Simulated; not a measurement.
C2H8BFSi (`CB(F)C[SiH3]`), relaxed with RKS PBE0-D4/def2-TZVP from a PBE-D4/def2-SVP geometry. The force threshold is 0.005 eV/Å; the program also tests the step.

The species carries charge 0 and has multiplicity 1.

Start:

```xyz
13

C    -1.847    0.471   -0.352
B    -0.809   -0.699   -0.179
F    -1.239   -1.815    0.449
C     0.700   -0.637   -0.592
Si    1.688    0.324    0.719
H    -2.837    0.091   -0.682
H    -1.517    1.277   -1.036
H    -2.020    0.936    0.647
H     0.846   -0.082   -1.543
H     1.157   -1.645   -0.677
H     1.180    1.738    0.821
H     1.550   -0.329    2.068
H     3.148    0.370    0.355
```

Problem. How much energy does the relaxation release, and in how many steps? (An estimate is asked.)

Solution. The calculation gave: 0.05 eV, in 30 steps, 3 of them rejected.

Problem. Which bonds change most? (Best estimate.)

Solution. The calculation gave: C1–H8 from 1.115 to 1.093 Å; C4–Si5 from 1.903 to 1.883 Å; Si5–H13 from 1.506 to 1.487 Å; Si5–H12 from 1.505 to 1.486 Å.

Problem. Give the relaxed structure. (An estimate is asked.)

Solution. The program gave:
```xyz
13

C    -1.882    0.471   -0.347
B    -0.820   -0.635   -0.044
F    -1.208   -1.672    0.709
C     0.653   -0.621   -0.537
Si    1.759    0.307    0.671
H    -2.505    0.128   -1.184
H    -1.444    1.425   -0.645
H    -2.560    0.630    0.495
H     0.755   -0.100   -1.494
H     1.064   -1.631   -0.629
H     1.295    1.712    0.820
H     1.734   -0.340    2.009
H     3.161    0.325    0.176
```

Wall times of runs on this molecule (13 atoms): PBE0-D4/def2-SVP single point, 0.6 s; PBE0-D4/def2-TZVP relaxation, 54 s; PBE0-D4/def2-TZVP vibrational analysis, 99 s. They ran on 4 threads of Intel Xeon 6975P-C. The hosts were shared with other jobs. The program was a development build.
